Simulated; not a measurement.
Values are calculated unless marked as measured or tabulated.
Tm+, 68 electrons, occupied as [Kr] 4d10 4f13 5s1.5 5p6 6s1 6p0.5 (fractional occupations, a model configuration).

Level of theory: Dirac Kohn-Sham, BP86, spin-unpolarised, spherical densities, point nucleus; open shells fill j = l - 1/2 first (a radial shooting solver on a logarithmic mesh with Libxc functionals).

Energy parts (eV):
| part | energy |
|---|---|
| total | -369604.72 |
| kinetic | 409347.11 |
| electron-nucleus | -915523.66 |
| Hartree | 144419.32 |
| exchange-correlation | -7847.49 |

Orbitals (lengths in bohr, moments of r in powers of bohr):
1s1/2: occ. 2; eigenvalue (eV) -59238.19; <r> 0.02001
2s1/2: occ. 2; eigenvalue (eV) -9996.811; <r> 0.08428
2p1/2: occ. 2; eigenvalue (eV) -9528.545; <r> 0.07007
2p3/2: occ. 4; eigenvalue (eV) -8547.876; <r> 0.07746
3s1/2: occ. 2; eigenvalue (eV) -2254.554; <r> 0.2205
3p1/2: occ. 2; eigenvalue (eV) -2048.595; <r> 0.2102
3p3/2: occ. 4; eigenvalue (eV) -1841.528; <r> 0.2241
3d3/2: occ. 4; eigenvalue (eV) -1490.354; <r> 0.1973
3d5/2: occ. 6; eigenvalue (eV) -1445.109; <r> 0.2016
4s1/2: occ. 2; eigenvalue (eV) -452.4445; <r> 0.4978
4p1/2: occ. 2; eigenvalue (eV) -369.6532; <r> 0.5063
4p3/2: occ. 4; eigenvalue (eV) -322.9530; <r> 0.5383
4d3/2: occ. 4; eigenvalue (eV) -186.8295; <r> 0.5654
4d5/2: occ. 6; eigenvalue (eV) -178.3411; <r> 0.5768
5s1/2: occ. 1.5; eigenvalue (eV) -63.7074; <r> 1.224
5p1/2: occ. 2; eigenvalue (eV) -41.1779; <r> 1.376
5p3/2: occ. 4; eigenvalue (eV) -35.2881; <r> 1.485
4f5/2: occ. 6; eigenvalue (eV) -14.1918; <r> 0.7815
4f7/2: occ. 7; eigenvalue (eV) -12.9846; <r> 0.8001
6s1/2: occ. 1; eigenvalue (eV) -10.5385; <r> 3.432
5d3/2: occ. 0; eigenvalue (eV) -8.8361; <r> 2.482
5d5/2: occ. 0; eigenvalue (eV) -8.4785; <r> 2.563
6p1/2: occ. 0.5; eigenvalue (eV) -6.8440; <r> 4.227
6p3/2: occ. 0; eigenvalue (eV) -6.3204; <r> 4.479

The highest occupied level is 6p1/2 at -6.844 eV. The configuration is held as typed, so some empty levels lie below it. Summed over all electrons, <r^2> = 58.51 bohr^2, which gives a Langevin (diamagnetic) susceptibility term of -46.3 x 10^-6 cm^3/mol. The density falls to 0.001 e/bohr^3 at r = 4.69 bohr.

Cost: the calculation behind this took 0.25 s (wall time) on one thread (processor not recorded).
